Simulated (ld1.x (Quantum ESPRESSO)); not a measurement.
Building the PAW potential for Sc (Z = 21) (PBEsol, scalar-relativistic).

```
Element                 : Sc
Generator               : ld1.x (Quantum ESPRESSO) 7.5
Type                    : PAW
Functional              : PBEsol
Relativity              : scalar-relativistic
Frozen core             : [Ne]
Valence charge          : 11
Reference configuration : 3s2 3p6 3d1 4s2 4p0
Partial waves           : 3s (bound): rcut 1.40, rcutus 1.95 bohr; 4s (bound): rcut 1.40, rcutus 1.95 bohr; 3p (bound): rcut 2.15, rcutus 2.40 bohr; 4p (bound, empty): rcut 2.15, rcutus 2.40 bohr; 3d (bound): rcut 1.15, rcutus 1.45 bohr; 3d channel at 0.3 Ry: rcut 1.15, rcutus 1.45 bohr; 4f channel at 0.2 Ry: rcut 2.10, rcutus 2.50 bohr
Local potential         : all-electron potential smoothed inside 2.35 bohr (lloc = -1)
Core correction         : Bessel-smoothed model core, default radius (core density twice the valence density)
Augmentation charge     : BG, radius 0.85 bohr
```

(1) Does the generator finish with these settings?

## Answers

(1) No. ld1.x (Quantum ESPRESSO) 7.5 stopped with "compute_chi: n is too large": near the origin the numerical χ = (ε − T − V_loc)φ did not join its small-r series within 0.05 bohr.

Timing: the run behind this lasted 0.14 s of wall time on one thread (processor not recorded).
